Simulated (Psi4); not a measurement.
Someone meant to run Psi4 with MN15/STO-3G on C2H8AsGa (SMILES [CH3][Ga]([CH3])[AsH2]), singlet, at a GFN2-xTB geometry (such geometries of metal compounds can be far from the true shape).

Psi4 was given this input:
```
memory 2 GB

molecule mol {
0 1
Ga
C  1 2.059098
H  2 1.095409 1 111.073187
H  2 1.094643 3 106.967521 1 121.998843
H  2 1.095857 4 107.775700 3 -115.512332
C  1 2.059126 2 117.723659 4 -56.193163
H  6 1.095563 1 111.012173 2 -65.666731
H  6 1.095911 7 107.605431 1 122.317841
H  6 1.094563 7 106.981339 8 115.631069
As 1 2.469894 2 121.139395 4 125.723030
H  10 1.511813 1 86.597791 2 133.637945
H  10 1.511797 11 89.054219 1 86.662588
}

set {
  basis sto-3g
  reference rks
}

energy('mn5')
print_variables()
```

The log (banner, timings and long lists left out):

```
Traceback (most recent call last):
  File "psi4", line 375, in <module>
  File "<string>", line 33, in <module>
  File "site-packages/psi4/driver/driver.py", line 461, in energy
  File "site-packages/psi4/driver/task_planner.py", line 255, in task_planner
  File "site-packages/psi4/driver/driver_util.py", line 222, in negotiate_derivative_type
  File "site-packages/psi4/driver/driver_util.py", line 358, in highest_analytic_derivative_available

psi4.driver.p4util.exceptions.MissingMethodError: Method=mn5 is not available for any derivative level. Did you mean? mp2 mp3 mp4 ci5 mp5 mp6 mp7 mp8 mp9 mp15 mp25 mp35 mp45 mp50 mp51 mp52 mp53 mp54 mp55 mp56 mp57 mp58 mp59 mp65 mp75 mp85 mp95 mn15l ms0 ms1 ms2 mvs mn15 m05 m06 m11

Printing out the relevant lines from the Psithon --> Python processed input file:
    H  10 1.511797 11 89.054219 1 86.662588
    ""","mol")
    core.IO.set_default_namespace("mol")
    core.set_global_option("BASIS", "sto-3g")
    core.set_global_option("REFERENCE", "rks")
--> energy('mn5')
    print_variables()

!----------------------------------------------------------------------------------!
!                                                                                  !
!  Method=mn5 is not available for any derivative level. Did you mean? mp2 mp3 mp4 !
!     ci5 mp5 mp6 mp7 mp8 mp9 mp15 mp25 mp35 mp45 mp50 mp51 mp52 mp53 mp54 mp55    !
!     mp56 mp57 mp58 mp59 mp65 mp75 mp85 mp95 mn15l ms0 ms1 ms2 mvs mn15 m05 m06   !
!     m11                                                                          !
!                                                                                  !
!----------------------------------------------------------------------------------!
```

Question: Diagnose this run.

Answer: The functional is misspelt as mn5. The program stops before any SCF cycle: `psi4.driver.p4util.exceptions.MissingMethodError: Method=mn5 is not available for any derivative level. Did you mean? mp2 mp3 mp4 ci5 mp5 mp6 mp7 mp8 mp9 mp15 mp25 mp35 mp45 mp50 mp51 mp52 mp53 mp54 mp55 mp56 mp57 mp58 mp59 mp65 mp75 mp85 mp95 mn15l ms0 ms1 ms`. Mend: type mn15.
```diff
-energy('mn5')
+energy('mn15')
 print_variables()
```
The mended run converges to -4187.91492 Eh.
